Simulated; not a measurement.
Reactions of C3H7NOSi (`N=CC(O)=C[SiH3]`).

Gas-phase electronic energies from the program, PBE0-D4/def2-TZVP geometries. CBS: MP2 limit from def2 TZ/QZ plus the TZ coupled-cluster correction, frozen cores. This one scheme is used for every species. Functionals use def2-TZVPP. Each species was taken in one conformer, which may not be the lowest.

| reaction | r2SCAN-D4 (eV) | MP2/CBS(def2) (eV) | CCSD(T)/CBS(def2) (eV) |
| --- | --- | --- | --- |
| `N=CC(O)=C[SiH3]` + `CC[SiH2]F` → `F[SiH2]CC[SiH3]` + `C=C(O)C=N` | -0.10 | -0.11 | -0.10 |
| `N=CC(O)=C[SiH3]` + `[OH][AlH][CH2]F` → `F[CH2][AlH][O][SiH3]` + `C=C(O)C=N` | -1.34 | -1.36 | -1.35 |
| `N=CC(O)=C[SiH3]` + CH₃NH₂ → `CNC=N` + `O/C=C/[SiH3]` | -0.29 | -0.23 | -0.20 |
| `N=CC(O)=C[SiH3]` + `BNC=C` → `BN([SiH3])C=C` + `C=C(O)C=N` | -0.51 | -0.62 | -0.58 |
| `N=CC(O)=C[SiH3]` + `NC(=O)S` → `O=C(S)N[SiH3]` + `C=C(O)C=N` | -0.76 | -0.83 | -0.81 |
| `N=CC(O)=C[SiH3]` + `COCS` → `COCS[SiH3]` + `C=C(O)C=N` | -0.86 | -0.88 | -0.83 |
| `N=CC(O)=C[SiH3]` + `B[SiH2]Cl` → `[SiH3]B[SiH2]Cl` + `C=C(O)C=N` | -0.22 | -0.09 | -0.15 |

Largest T1 diagnostic: 0.015, for `NC(=O)S`.

Wall times of runs on species here: PBE0-D4/def2-TZVP vibrational analysis (13 runs), 25 s to 5.2 min each. They ran on 2 to 4 threads of various AMD EPYC, Arm Neoverse and Intel Xeon processors (where recorded), plus one NVIDIA H100 GPU for 2 of the runs. Some shared hosts and GPUs; development build.
